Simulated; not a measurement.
Program: an electronic-structure code. Geometries: PBE0-D4/def2-TZVP. ΔE: electronic, gas phase. CCSD(T)/CBS is the MP2 limit (def2-TZVPP, def2-QZVPP) plus CCSD(T) − MP2 in def2-TZVPP, frozen cores. This one scheme is used for every species. DFT in def2-TZVPP. B3LYP here is the variant with VWN-RPA as its local correlation; programs differ in this. One conformer a species, not always the lowest.

Reaction (cleavage of the Si–Si bond): `C[SiH]([SiH3])BN` + `[NH2][Al]([NH2])[F]` → `[NH2][Al]([F])[NH][SiH3]` + `C[SiH2]BN`

`C[SiH]([SiH3])BN`:

Cartesian coordinates in Å:
```
C 1.550 -0.365 -1.450
Si 0.234 0.380 -0.324
Si 1.069 0.519 1.863
B -1.466 -0.700 -0.274
N -2.712 -0.092 -0.306
H 2.474 0.216 -1.419
H 1.780 -1.387 -1.140
H 1.201 -0.397 -2.485
H -0.042 1.790 -0.753
H 2.346 1.286 1.921
H 1.336 -0.840 2.415
H 0.092 1.190 2.767
H -1.440 -1.897 -0.182
H -3.578 -0.604 -0.249
H -2.843 0.903 -0.385
```

`[NH2][Al]([NH2])[F]`:

```xyz
8

N    -1.045    0.790   -0.878
Al   -0.210    0.079    0.497
N     1.263   -0.871    0.363
F    -0.847    0.318    2.002
H    -1.888    1.333   -0.802
H    -0.759    0.716   -1.839
H     1.746   -1.086   -0.493
H     1.741   -1.278    1.149
```

`[NH2][Al]([F])[NH][SiH3]`:

Cartesian coordinates in Å:
```
N 1.088 -1.841 0.056
Al -0.573 -1.282 0.005
F -1.794 -2.392 -0.006
N -1.016 0.435 -0.035
Si 0.009 1.817 -0.027
H 1.361 -2.809 0.081
H 1.897 -1.242 0.064
H -2.008 0.635 -0.066
H -0.216 2.693 1.157
H 1.412 1.322 0.012
H -0.161 2.665 -1.240
```

`C[SiH2]BN`:

Z-matrix (Å, degrees):
```
C
Si 1 1.882
H 1 1.093 2 110.9
H 1 1.092 2 111.2 3 120.3
H 1 1.093 2 110.5 3 -119.6
B 2 2.017 1 112.5 3 61.1
H 2 1.498 1 109.0 3 -61.8
H 2 1.495 1 108.6 3 -177.2
N 6 1.387 2 121.0 1 -124.9
H 6 1.201 2 121.9 1 54.9
H 9 1.007 6 123.3 2 -0.2
H 9 1.007 6 123.4 2 -179.6
```

**Question.** Is it downhill or uphill in electronic energy at CCSD(T)/CBS, and by how much? (Best estimate.)

**Answer.** Computed: Downhill: ΔE = -0.53 eV.

**Question.** What do these levels give: PBE0-D4, ωB97X-V, B2PLYP, r2SCAN, PBE0, B3LYP, HF/def2-TZVPP, MP2/def2-TZVPP, CCSD/def2-TZVPP, CCSD(T)/def2-TZVPP, SCS-MP2/def2-QZVPP, CCSD/CBS(def2)? (An estimate is asked.)

**Answer.** Computed: PBE0-D4 -0.38, ωB97X-V -0.52, B2PLYP -0.56, r2SCAN -0.47, PBE0 -0.40, B3LYP -0.52, HF/def2-TZVPP -0.73, MP2/def2-TZVPP -0.60, CCSD/def2-TZVPP -0.57, CCSD(T)/def2-TZVPP -0.54, SCS-MP2/def2-QZVPP -0.63, CCSD/CBS(def2) -0.55 eV.

Largest T1 diagnostic among the species: 0.013.

In def2-TZVPP, CCSD(T) changes the Hartree–Fock value by +0.19 eV (the triples alone add +0.02 eV) and MP2 changes it by +0.13 eV. From PBE to PBE0 (25 % exact exchange), in def2-TZVPP and without D4, ΔE moves by −0.06 eV.

Wall times of runs on species here (8 to 15 atoms): PBE0-D4/def2-TZVPP single point (4 runs), 2.7 to 4.2 s each on 2 to 4 threads; wB97X-V/def2-TZVPP single point (4 runs), 7 to 12 s each on 2 to 4 threads; CCSD(T)/def2-QZVPP single point, 22 s on one NVIDIA H100 GPU, with 2 threads; MP2/def2-QZVPP single point (3 runs), 17 to 35 s each on 2 to 4 threads; PBE0-D4/def2-TZVP vibrational analysis (2 runs), 2.6 to 3.2 min each on 2 threads; CCSD(T)/def2-TZVPP single point (4 runs), 8.5 s to 16 min each on 2 to 4 threads, plus one NVIDIA H100 GPU for one of the runs. The processor was Arm Neoverse V2 (where recorded). Some hosts and some GPUs were shared, and the program was a development build.
